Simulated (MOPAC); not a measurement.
MOPAC input (AM1):

```
AM1 FORCE THERMO(298,298) PRECISE LET CHARGE=-1 GEO-OK AUX(PRECISION=9) THREADS=1
H3Ge

Ge    0.06158399 1    0.09082635 1    0.11345258 1
H     0.43428995 1   -1.16290402 1    0.91546426 1
H    -1.30460476 1    0.75707330 1    0.32229605 1
H     1.05559518 1    0.67908909 1   -0.89642903 1
```

Output:

```
 *******************************************************************************
 **                                                                           **
 **                              MOPAC v23.2.5                                **
 **                                                                           **
 *******************************************************************************
 ** MOPAC's Digital Object Identifier: https://doi.org/10.5281/zenodo.6511958 **
 **                                                                           **
 ** Please cite the open-source release paper for use of this MOPAC version:  **
 ** J. E. Moussa and J. J. P. Stewart (2026)                                  **
 ** MOPAC: An open-source semiempirical molecular orbital program             **
 ** J. Open Source Softw., 11(119), 8025, https://doi.org/10.21105/joss.08025 **
 *******************************************************************************

                              AM1 CALCULATION RESULTS

 *******************************************************************************
 *  AM1        - The AM1 Hamiltonian to be used
 *  GEO-OK     - OVERRIDE INTERATOMIC DISTANCE AND OTHER SAFETY CHECKS
 *
 *
 *
 *                 CHARGE ON SYSTEM = -1
 *
 *
 *
 *  LET        - OVERRIDE SOME SAFETY CHECKS
 *  PRECISE    - TIGHTER CRITERIA TO BE USED
 *  FORCE      - FORCE CALCULATION SPECIFIED
 *  AUX        - OUTPUT AUXILIARY INFORMATION
 *  THERMO     - THERMODYNAMIC QUANTITIES TO BE CALCULATED
 *******************************************************************************
AM1 FORCE THERMO(298,298) PRECISE LET CHARGE=-1 GEO-OK AUX(PRECISION=9) THREADS=1
 H3Ge

   ATOM   CHEMICAL          X               Y               Z
  NUMBER   SYMBOL      (ANGSTROMS)     (ANGSTROMS)     (ANGSTROMS)

     1      Ge          0.06158399  *   0.09082635  *   0.11345258  *
     2       H          0.43428995  *  -1.16290402  *   0.91546426  *
     3       H         -1.30460476  *   0.75707330  *   0.32229605  *
     4       H          1.05559518  *   0.67908909  *  -0.89642903  *

          CARTESIAN COORDINATES

    NO.       ATOM           X           Y           Z

     1        Ge          0.0616      0.0908      0.1135
     2         H          0.4343     -1.1629      0.9155
     3         H         -1.3046      0.7571      0.3223
     4         H          1.0556      0.6791     -0.8964

  H: (AM1): M.J.S. DEWAR ET AL, J. AM. CHEM. SOC. 107 3902-3909 (1985)
 Ge: (AM1): M.J.S.Dewar and C.Jie, Organometallics, 8, 1544, (1989)

           Empirical Formula: H3 Ge  =     4 atoms

      MOLECULAR POINT GROUP   :   D3h

      RHF CALCULATION, NO. OF DOUBLY OCCUPIED LEVELS = 4

          HEAT OF FORMATION =     -12.746576 KCALS/MOLE

          CARTESIAN COORDINATE DERIVATIVES

   NUMBER  ATOM         X            Y            Z

     1      Ge     -0.000017    -0.000027     0.028443
     2       H     -0.008945     0.000005    -0.009484
     3       H      0.004478    -0.007745    -0.009484
     4       H      0.004485     0.007768    -0.009476

 DIPOLE           X         Y         Z       TOTAL
 POINT-CHG.     0.000     0.000    -0.000     0.000
 HYBRID         0.000     0.000    -0.001     0.001
 SUM            0.000     0.000    -0.002     0.002

          GRADIENT NORM =   0.03632

          MOLECULAR WEIGHT =   75.61

          ROTATIONAL CONSTANTS IN CM(-1)

          A =    4.73681500   B =    4.73681488   C =    2.36840786

           PRINCIPAL MOMENTS OF INERTIA IN UNITS OF 10**(-40)*GRAM-CM**2

          A =        5.9096   B =        5.9096   C =       11.8192

          ORIENTATION OF MOLECULE IN FORCE CALCULATION

    NO.       ATOM         X         Y         Z

     1         Ge      -0.0000   -0.0000    0.0000
     2          H       1.5343   -0.0000    0.0000
     3          H      -0.7671    1.3287    0.0000
     4          H      -0.7671   -1.3287   -0.0013

    FIRST DERIVATIVES WILL BE USED IN THE CALCULATION OF SECOND DERIVATIVES

    FOR POINT-GROUP D3h  THERE ARE  12 UNIQUE SYMMETRY FUNCTIONS.


(To convert to Hartree/Bohr^2, multiply by (10^(-21) x N x a0^2)/(4.184 x 627.51) =  0.0642)

           FORCE MATRIX IN MILLIDYNES/ANGSTROM

                 Ge  1       H  2       H  3       H  4
 ------------------------------------------------------
    Ge    1   5.399451
     H    2   2.337794   2.286663
     H    3   2.337707   0.087737   2.286663
     H    4   2.337670   0.087737   0.087737   2.286663

          HEAT OF FORMATION =     -12.746576 KCALS/MOLE

          ZERO POINT ENERGY      10.865 KCAL/MOL

           NORMAL COORDINATE ANALYSIS (Total motion = 1 Angstrom)

   Root No.       1         2         3         4         5         6

                 1 A2"     1 E'      1 E'      1 A1'     2 E'      2 E'

                 506.1     585.7     585.7    1936.7    1992.9    1992.9

           1    0.0000   -0.0034   -0.0097   -0.0000   -0.0104   -0.0025
           2    0.0000   -0.0100    0.0032   -0.0000    0.0024   -0.0106
           3   -0.0137   -0.0000   -0.0000    0.0000   -0.0000   -0.0000
           4   -0.0001   -0.0048   -0.0138    0.3333    0.4946    0.1170
           5   -0.0002    0.4941   -0.1605   -0.0000   -0.0010    0.0043
           6    0.3288    0.0002   -0.0002    0.0001   -0.0000    0.0000
           7   -0.0001    0.3433    0.2838   -0.1667    0.1762   -0.1862
           8   -0.0002    0.1867    0.1765    0.2887   -0.2988    0.3285
           9    0.3288    0.0001    0.0003    0.0001    0.0000    0.0000
          10   -0.0001   -0.0970    0.4268   -0.1667    0.0775    0.2462
          11   -0.0002    0.0390   -0.2498   -0.2887    0.1259    0.4289
          12    0.3288    0.0001    0.0000   -0.0002    0.0001    0.0004

           MASS-WEIGHTED COORDINATE ANALYSIS (NORMAL COORDINATES)

   Root No.       1         2         3         4         5         6

                 1 A2"     1 E'      1 E'      1 A1'     2 E'      2 E'

                 506.1     585.7     585.7    1936.7    1992.9    1992.9

           1    0.0001   -0.0441   -0.1315   -0.0000   -0.1403   -0.0326
           2    0.0001   -0.1315    0.0441   -0.0000    0.0326   -0.1403
           3   -0.2000   -0.0001   -0.0000    0.0000   -0.0000   -0.0001
           4   -0.0002   -0.0074   -0.0221    0.5774    0.7870    0.1829
           5   -0.0003    0.7663   -0.2571   -0.0000   -0.0016    0.0067
           6    0.5657    0.0003   -0.0004    0.0002   -0.0000    0.0000
           7   -0.0002    0.5324    0.4546   -0.2887    0.2803   -0.2910
           8   -0.0003    0.2895    0.2827    0.5000   -0.4754    0.5134
           9    0.5657    0.0002    0.0005    0.0002    0.0000    0.0000
          10   -0.0002   -0.1504    0.6837   -0.2887    0.1232    0.3848
          11   -0.0003    0.0604   -0.4001   -0.5000    0.2003    0.6704
          12    0.5657    0.0002    0.0000   -0.0003    0.0002    0.0007

          DESCRIPTION OF VIBRATIONS

 VIBRATION          1    1A2"        ATOM PAIR     ENERGY CONTRIBUTION    RADIAL
 FREQUENCY           506.10         Ge1 -- H 4         +33.3% ( 36.2%)      0.0%
 TRANSITION DIPOLE   1.1602         Ge1 -- H 3         +33.3% ( 36.2%)      0.0%
 TRAVEL (Ang.)       0.5594         Ge1 -- H 2         +33.3% ( 36.2%)      0.0%
 REDUCED MASS        0.4257
 EFFECTIVE MASS      1.7017
 FORCE CONSTANT      0.0642

 VIBRATION          3    1E'         ATOM PAIR     ENERGY CONTRIBUTION    RADIAL
 FREQUENCY           585.75         Ge1 -- H 4         +63.7% ( 66.4%)      0.1%
 TRANSITION DIPOLE   0.5017         Ge1 -- H 3         +29.3% ( 45.0%)      1.9%
 TRAVEL (Ang.)       0.4746         Ge1 -- H 2          +7.0% ( 22.0%)     11.7%
 REDUCED MASS        0.5111
 EFFECTIVE MASS      1.5803
 FORCE CONSTANT      0.1033

 VIBRATION          4    1A1'        ATOM PAIR     ENERGY CONTRIBUTION    RADIAL
 FREQUENCY          1936.67         Ge1 -- H 2         +33.3% ( 58.4%)    100.0%
 TRANSITION DIPOLE   0.0000         Ge1 -- H 3         +33.3% ( 58.4%)    100.0%
 TRAVEL (Ang.)       0.3219         Ge1 -- H 4         +33.3% ( 58.4%)    100.0%
 REDUCED MASS        0.3360
 EFFECTIVE MASS      1.0079
 FORCE CONSTANT      0.7424

 VIBRATION          6    2E'         ATOM PAIR     ENERGY CONTRIBUTION    RADIAL
 FREQUENCY          1992.87         Ge1 -- H 4         +61.0% ( 77.7%)     99.8%
 TRANSITION DIPOLE   0.1622         Ge1 -- H 3         +35.6% ( 59.3%)     97.9%
 TRAVEL (Ang.)       0.2565         Ge1 -- H 2          +3.5% ( 18.5%)     68.3%
 REDUCED MASS        0.5144
 EFFECTIVE MASS      1.3472
 FORCE CONSTANT      1.2038

      SYMMETRY NUMBER FOR POINT-GROUP D3h =  6

          SYSTEM IS A GROUND STATE

 H3Ge

          MOLECULE IS NOT LINEAR

          THERE ARE  6 GENUINE VIBRATIONS IN THIS SYSTEM
          THIS THERMODYNAMICS CALCULATION IS LIMITED TO
          MOLECULES WHICH HAVE NO INTERNAL ROTATIONS

                    CALCULATED THERMODYNAMIC PROPERTIES
                                          *
   TEMP. (K)   PARTITION FUNCTION   H.O.F.    ENTHALPY  HEAT CAPACITY ENTROPY
                                   KCAL/MOL   CAL/MOLE    CAL/K/MOL  CAL/K/MOL

 298.00  VIB.     0.1237D+01                   349.3657     3.3985     1.5956
         ROT.     0.1208D+03                   888.2803     2.9808    12.5076
         INT.     0.1495D+03                  1237.6460     6.3794    14.1032
         TRA.     0.6357D+27                  1480.4672     4.9680    38.8825
         TOT.                      -12.747    2718.1132    11.3474    52.9858

   *: NOTE: HEATS OF FORMATION ARE RELATIVE TO THE
            ELEMENTS IN THEIR STANDARD STATE AT 298K
              (=  Standard Enthalpy of Formation).

            Hvib:  Zero-point energy is not included.
                   frequencies of less than zero cm-1 are not included.
            Hrot = (3/2)RT
            Htra = (3/2)RT + pV = (5/2)RT

            Heat capacity is Cp, not Cv

          For more information, see: HTTP://OpenMOPAC.net/Manual/thermochemistry.html

           FORCE CONSTANT IN CARTESIAN COORDINATES (Millidynes/A)

    ATOM   CHEMICAL       X               Y               Z
   NUMBER   SYMBOL  FORCE CONSTANT  FORCE CONSTANT  FORCE CONSTANT

      1      Ge        3.805512        3.805512        0.438060
      2       H        2.282122        0.132867        0.049361
      3       H        0.670181        1.744808        0.049361
      4       H        0.670180        1.744807        0.049362

 **********************
 *                    *
 * JOB ENDED NORMALLY *
 *                    *
 **********************

 == MOPAC DONE ==
```

The dipole moment of an ion depends on the origin.
